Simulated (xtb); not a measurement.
Harmonic IR lines of one isomer of C3H8Si, unscaled. These are GFN2-xTB run with xtb values and carry that method's errors.

```
wavenumber (cm⁻¹)  relative intensity
-----------------  ------------------
447                               6.8
496                                11
582                               3.4
680                                23
694                                18
761                                16
781                                58
828                                20
843                                60
919                               4.5
1030                              3.2
1671                              3.9
2196                              100
2223                               65
3016                              9.6
3034                               17
3043                              5.3
3067                               12
3098                               12
```

### Question
Name which structure gives these lines.
A) `C/C=[SiH]\C`
B) `C/C=[SiH]/C`
C) `C=[Si](C)C`
D) `C=C[SiH2]C`

### Answer
D, `C=C[SiH2]C`
